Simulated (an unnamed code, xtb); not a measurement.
## OPSiZn−: which of two structures lies lower

Structure X is a triplet given by its coordinates and structure Y is a singlet given by its coordinates. Both are isolated ions in the gas phase, relaxed with B3LYP-D3(BJ)/def2-SVPD.

X (Å):

```json
{"atom": "O", "x (Å)": "1.5169", "y (Å)": "1.8706", "z (Å)": "1.8031"}
{"atom": "P", "x (Å)": "2.9315", "y (Å)": "-0.7446", "z (Å)": "0.5243"}
{"atom": "Si", "x (Å)": "2.8603", "y (Å)": "1.3570", "z (Å)": "1.0750"}
{"atom": "Zn", "x (Å)": "0.7770", "y (Å)": "-0.2609", "z (Å)": "1.6083"}
```

Close contacts (Å): O1–Si3 1.61, O1–Zn4 2.26, P2–Si3 2.17, P2–Zn4 2.46, Si3–Zn4 2.69.

Y (Å):

```yaml
atoms:
  - { symbol: O, position_ang: [0.0000, 0.0000, -0.7635] }
  - { symbol: P, position_ang: [0.0000, 0.0000, 2.8074] }
  - { symbol: Si, position_ang: [0.0000, 0.0000, 0.8180] }
  - { symbol: Zn, position_ang: [0.0000, 0.0000, -2.8618] }
```

Close contacts (Å): O1–Si3 1.58, O1–Zn4 2.10, P2–Si3 1.99.

Question: Estimate which is lower in electronic energy at CCSD(T)/def2-SVPD + ΔMP2/def2-TZVPPD, and by roughly how much.

Answer: The CCSD(T)/def2-SVPD + ΔMP2/def2-TZVPPD calculation puts structure Y lower, by 90.3 kJ/mol.

Level by level:

```
                               level                geometry  E(Y) − E(X) (kJ/mol)  departure from the last row (kJ/mol)  job, with rough time for the two
              B3LYP-D3(BJ)/def2-SVPD  B3LYP-D3(BJ)/def2-SVPD                   −79.9                                 +10.4             optimisation, 6.2 min
                        HF/def2-SVPD  B3LYP-D3(BJ)/def2-SVPD                   −37.1                                 +53.2           part of the CCSD(T) run
                       MP2/def2-SVPD  B3LYP-D3(BJ)/def2-SVPD                   −75.4                                 +14.9           part of the CCSD(T) run
                   CCSD(T)/def2-SVPD  B3LYP-D3(BJ)/def2-SVPD                   −83.5                                  +6.7                      single point
CCSD(T)/def2-SVPD + ΔMP2/def2-TZVPPD  B3LYP-D3(BJ)/def2-SVPD                   −90.3                                                   single point, 4.5 min
```

The levels shown agree on the order. The largest departure from CCSD(T)/def2-SVPD + ΔMP2/def2-TZVPPD is that of HF/def2-SVPD, 53.2 kJ/mol. At CCSD(T)/def2-SVPD + ΔMP2/def2-TZVPPD a singlet with the links of X lies below this triplet. Levels run at GFN2-xTB geometries aren't shown. The last row adds to CCSD(T) the change of the MP2 difference between the two basis sets, here −6.7 kJ/mol.

With harmonic frequencies from B3LYP-D3(BJ)/def2-SVPD (ideal gas, rigid rotor, one conformer each, 298.15 K, 1 atm): on the last row, ΔE + ΔZPE = −88.7 kJ/mol. A mode under 50 cm⁻¹ makes harmonic enthalpies and free energies unreliable, so none is given.

Open shells are spin-unrestricted. The correlated steps freeze 16 core orbitals; the last core shell of Zn is correlated, in a basis made for valence electrons. ΔG holds the spin degeneracy. Run with the unnamed code; the last row on 1 thread of AMD EPYC (Zen 3) on a shared host.

Timing: 13 timed runs behind this (inputs of 4 atoms), on one thread of AMD EPYC (Zen 3). The machines were shared, and the unnamed code was a development build.
